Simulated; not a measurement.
All-electron atom: Fr29+ in [Kr] 4d10 4f12. Calculated with a radial shooting solver on a logarithmic mesh with Libxc functionals: non-relativistic Kohn-Sham, PBE, spin-polarised, spherical densities, point nucleus; open shells are filled with parallel spins first (spin-orbit coupling, left out, can overturn this in heavy ions); relativity is left out, which matters for an element this heavy.

Unscreened Slater integrals over Kohn-Sham orbitals (cm^-1). They are taken over the spin-up orbitals. Empty in this configuration: 5s.

\begin{tabular}{lr}
integral & value \\ \hline
F0(4f,4f) & 546060 \\
F2(4f,4f) & 285440 \\
F4(4f,4f) & 185260 \\
F6(4f,4f) & 135200 \\
F0(4f,4d) & 527110 \\
F2(4f,4d) & 263320 \\
F4(4f,4d) & 170870 \\
G1(4f,4d) & 281930 \\
G3(4f,4d) & 190010 \\
G5(4f,4d) & 138240 \\
F0(4f,4p) & 522830 \\
F2(4f,4p) & 262660 \\
G2(4f,4p) & 210540 \\
G4(4f,4p) & 153080 \\
F0(4f,5s) & 332460 \\
G3(4f,5s) & 31576 \\
F0(4d,4d) & 517390 \\
F2(4d,4d) & 265460 \\
F4(4d,4d) & 179810 \\
F0(4d,4p) & 513340 \\
F2(4d,4p) & 265050 \\
G1(4d,4p) & 327370 \\
G3(4d,4p) & 209660 \\
F0(4d,5s) & 329940 \\
G2(4d,5s) & 33071 \\
F0(4p,4p) & 510680 \\
F2(4p,4p) & 268540 \\
F0(4p,5s) & 329160 \\
G1(4p,5s) & 31409 \\
F0(5s,5s) & 272780 \\
\end{tabular}

Derived for the open shells (J is the average intra-shell exchange parameter used in DFT+U). 4f: F4/F2 = 0.649, F6/F2 = 0.474, J = (286 F2 + 195 F4 + 250 F6)/6435 = 23550 cm^-1.

Cost: the run behind this took 0.19 s (wall time) on one thread (processor not recorded).
